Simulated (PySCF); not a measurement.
ClCu, charge +1, doublet, geometry from GFN2-xTB (such geometries of metal compounds can be far from the true shape) (the multiplicity is a formal guess).

Input for PySCF:
```python
from pyscf import gto, scf, dft

mol = gto.M(
    atom='''
Cu   -0.00000000   -0.00000000   -0.80004762
Cl    0.00000000    0.00000000    1.36478711
''',
    basis='aug-cc-pvdz',
    charge=1,
    spin=1,
    verbose=4,
)

mf = dft.UKS(mol)
mf.xc = 'wb97x_v'
mf.kernel()
```

### Question
What does this run give for the total energy, nuclear repulsion energy, Mulliken (on the basis functions themselves) charges in atom order, number of basis functions, HOMO energy?

### Answer

| Property | Result |
|---|---|
| total energy | -2100.1884 Eh |
| nuclear repulsion energy | 120.5101 Eh |
| Mulliken (on the basis functions themselves) charges in atom order | Cu1 0.91, Cl2 0.09 |
| number of basis functions | 86 |
| HOMO energy | -17.41 eV |

These values belong to the state on which the SCF converged, which isn't shown to be the lowest.
